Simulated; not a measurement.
Cost against result

Saddle point of C₂H₁₀SSi, singlet (C₂H₈SSi (C[SiH](C)S) + H₂ → C₂H₈Si (C[SiH2]C) + H₂S; bonds formed: Si1–H7, S2–H6; bonds broken: Si1–S2, H6–H7), PBE0-D4/def2-TZVP structure:

Si1  (-0.316, -0.287, 0.280)
S2  (2.082, 0.628, 0.133)
C3  (-0.277, -0.797, -1.511)
C4  (-0.850, 1.392, 0.872)
H5  (-1.356, -1.221, 0.850)
H6  (1.257, -0.620, 1.152)
H7  (0.603, -1.172, 1.469)
H8  (2.549, -0.348, -0.661)
H9  (-1.293, -1.044, -1.834)
H10  (0.147, -0.018, -2.143)
H11  (0.330, -1.699, -1.626)
H12  (-0.494, 2.177, 0.205)
H13  (-1.940, 1.425, 0.949)
H14  (-0.440, 1.584, 1.867)
(Å)

Barriers are electronic and count from the start structure reached by relaxing down the imaginary mode.

Basis: as named in each row; cores frozen in the correlated methods. B3LYP uses VWN-RPA correlation. Extrapolation: Hartree–Fock as exp(−7.88 √X), correlation as X^−2.97.

Times are rough, for one single point on 8 threads of a shared host (Intel Xeon Platinum 8488C).

The estimate by CCSD(T) at an estimated basis limit (MP2 extrapolated from triple and quadruple zeta, plus CCSD(T) − MP2 in triple zeta) is 57.87 kcal/mol.

```csv
method,basis,time (s),barrier (kcal/mol),method less estimate
HF,STO-3G,under 1,131.30,73.42
PBE-D4,STO-3G,under 1,87.77,29.90
SPW92,def2-SVP,under 1,41.23,-16.65
PBE-D4,def2-SVP,under 1,48.05,-9.83
B3LYP-D4,6-31G,under 1,63.26,5.39
PBE0-D4,def2-SVP,under 1,52.32,-5.55
BHLYP-D4,def2-TZVPP,2,60.32,2.44
wB97M-V,def2-SVP,2,55.83,-2.05
CAM-B3LYP-D4,def2-TZVPP,2,57.73,-0.14
CCSD(T),def2-SVP,2,61.84,3.96
r2SCAN0-D4,def2-TZVPP,2,54.73,-3.14
B3LYP-D4,def2-TZVPP,2,55.70,-2.17
SPW92,def2-TZVPP,2,41.45,-16.42
RPA on PBE,def2-TZVPP,2,58.69,0.82
B2PLYP,def2-TZVPP,3,57.95,0.07
PBE-QIDH,def2-TZVPP,3,56.65,-1.23
wB97X-V,def2-TZVPP,3,58.42,0.55
B97M-V,def2-TZVPP,3,54.08,-3.80
wB97M-V,def2-TZVPP,3,56.98,-0.90
PBE0-D4,def2-TZVPP,4,52.66,-5.21
BLYP-D4,def2-TZVPP,4,52.85,-5.02
PBE-D4,def2-TZVPP,4,48.73,-9.14
r2SCAN-D4,def2-TZVPP,7,52.16,-5.71
MP2,def2-QZVPP,12,58.04,0.16
CCSD(T),def2-TZVPP,51,58.80,0.92
```

All methods are single points on the PBE0-D4 structures.

No T1 diagnostic of these runs exceeds 0.012.
